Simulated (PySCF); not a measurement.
The dipole of `C/C(=C(\[SiH3])CCl)C(Cl)Cl` from its density and from atomic charges.

Coordinates (GFN2-xTB, Å) and charges (e) from the PBE0/pcSseg-1 density (PySCF):

```csv
atom,x,y,z,Mulliken,IAO,Hirshfeld,ESP-fitted
C1,1.215,-1.481,0.005,-0.1547,-0.4292,-0.1270,-0.6456
C2,0.668,-0.088,0.016,-0.1604,+0.0404,+0.0031,+0.2880
C3,-0.641,0.186,0.069,-0.3894,-0.2759,-0.0981,+0.0351
Si4,-1.958,-1.177,-0.057,+0.5278,+0.5857,+0.3122,+0.3415
C5,-1.148,1.591,0.160,-0.1778,-0.2403,-0.0359,-0.5605
Cl6,-1.012,2.425,-1.432,-0.1398,-0.1172,-0.0631,-0.0979
C7,1.709,0.990,-0.004,-0.2253,-0.0988,+0.0334,-0.6525
Cl8,2.424,1.149,1.636,-0.0470,-0.0817,-0.0501,+0.0067
Cl9,3.007,0.625,-1.165,-0.0424,-0.0602,-0.0251,+0.0381
H10,2.135,-1.519,0.585,+0.1437,+0.1642,+0.0371,+0.2282
H11,0.503,-2.184,0.424,+0.1471,+0.1497,+0.0471,+0.1806
H12,1.450,-1.786,-1.014,+0.1586,+0.1683,+0.0448,+0.2069
H13,-3.247,-0.519,-0.276,-0.0839,-0.1091,-0.0697,-0.0732
H14,-1.992,-1.924,1.203,-0.0594,-0.1114,-0.0718,-0.0927
H15,-1.651,-2.063,-1.178,-0.0617,-0.1079,-0.0689,-0.0751
H16,-0.590,2.192,0.878,+0.1794,+0.1668,+0.0464,+0.2415
H17,-2.205,1.617,0.414,+0.1709,+0.1686,+0.0502,+0.2612
H18,1.325,1.971,-0.277,+0.2142,+0.1882,+0.0351,+0.3699
```

**Question.** Form Σ q r in debye for every column and set it beside the full dipole.

**Answer.** The full density gives (-1.51, -1.31, 1.03) D, 2.25 D in size; dipole vectors point from the negative to the positive end.

```csv
scheme,μx,μy,μz,size (D),share of the full size (%),angle to the full dipole (°)
Mulliken,-2.19,-3.95,1.27,4.69,208,22
IAO,-1.99,-1.82,0.91,2.85,126,9
Hirshfeld,-0.85,-0.57,0.33,1.07,48,11
ESP-fitted,-1.58,-1.28,1.06,2.29,102,2
```

**Question.** Which set comes closest?

**Answer.** Length of the difference vector: ESP-fitted 0.08 D, IAO 0.71 D, Hirshfeld 1.22 D, Mulliken 2.73 D. Closest: ESP-fitted. 

**Question.** What is left for the Hirshfeld atoms' own dipoles?

**Answer.** The shares of the density sum to the whole, so what Σ q r misses lies in dipoles about the nuclei. The atomic dipoles sum to (-1.51, -1.31, 1.03) − (-0.85, -0.57, 0.33) = (-0.66, -0.74, 0.70) D, 1.22 D in size.

**Question.** With the origin at the mean of the coordinates, (0.000, 0.000, -0.001) Å, which are the largest single terms, by size, of the Hirshfeld dipole along the direction of the full one?

**Answer.** Si4 +2.96, H14 -1.04, H13 -0.79, H15 -0.59, Cl6 +0.42 D; all 18 atoms together +1.05 D. The single terms depend on the origin, their sum doesn't.

**Question.** Give the size of the full dipole in other units.

**Answer.** 2.25 D = 0.886 au = 0.469 e·Å = 7.51 × 10⁻³⁰ C·m.

The structure is a single GFN2-xTB conformer in the gas phase; no vibrational or solvent corrections.

Conformer computed: `[CH3:1]/[C:2](=[C:3](\[SiH3:4])[CH2:5][Cl:6])[CH:7]([Cl:8])[Cl:9]`: C2–C3–C5–Cl6 75°, C1–C2–C7–Cl8 -77°.

The PBE0/pcSseg-1 NMR shielding run behind this (18 atoms in its input) took 93 s on one thread of Arm Neoverse N1, with a peak memory of 0.95 GiB. The host was shared with other jobs.
